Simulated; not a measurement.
Values are calculated unless marked as measured or tabulated.
Species: the cobalt ion Co+. Configuration: [Ar] 3d8.

Code: a radial shooting solver on a logarithmic mesh with Libxc functionals. Model: Dirac Kohn-Sham, PBEsol, spin-unpolarised, spherical densities, point nucleus; open shells fill j = l - 1/2 first.

Energy parts (hartree):
part                       energy
total                 -1391.70406
kinetic                1412.43212
electron-nucleus      -3335.25004
Hartree                 589.27432
exchange-correlation    -58.16047

Orbitals (lengths in bohr, moments of r in powers of bohr):
| orbital | occ. | eigenvalue (hartree) | <1/r> |
|---|---|---|---|
| 1s1/2 | 2 | -278.8184 | 27.02 |
| 2s1/2 | 2 | -33.08012 | 5.834 |
| 2p1/2 | 2 | -28.72144 | 5.785 |
| 2p3/2 | 4 | -28.17724 | 5.674 |
| 3s1/2 | 2 | -3.86819 | 1.827 |
| 3p1/2 | 2 | -2.57378 | 1.693 |
| 3p3/2 | 4 | -2.50679 | 1.667 |
| 3d3/2 | 4 | -0.45246 | 1.236 |
| 3d5/2 | 4 | -0.44596 | 1.228 |

The highest occupied level is 3d5/2 at -12.135 eV. The density falls to 0.001 e/bohr^3 at r = 3.43 bohr. For comparison, the ionisation energy in NIST's Atomic Spectra Database is 17.084 eV (measured). In exact Kohn-Sham theory the highest level is minus the ionisation energy, but local and semilocal functionals leave it too shallow, through self-interaction and a potential that decays too fast; potentials with the right tail come closer. Summed over all electrons, <r^2> = 20.96 bohr^2, which gives a Langevin (diamagnetic) susceptibility term of -16.6 x 10^-6 cm^3/mol.

Beside tabulated values, note that spin-unpolarised runs miss the spin-polarisation part of the exchange energy of open shells.

The calculation behind this took 0.14 s (wall time) on one thread (processor not recorded).
